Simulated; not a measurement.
The gradient vanishes at this geometry of Al2O.

```xyz
3

Al     0.0000     0.0000    -2.4242
Al     0.0000     0.0000     0.3953
O      0.0000     0.0000     2.0289
```
Charge 0, spin multiplicity 1.

### Question
Minimum or saddle, according to PBE/def2-TZVP, restricted as run?

### Answer
Minimum. Modes (cm⁻¹): 52, 52, 237, 996. Another start of this set ends 73.1 kcal/mol lower at this level (a linear chain Al–O–Al; D∞h). The multiplicity was held at 1; other spin states were not compared, and one may lie lower.
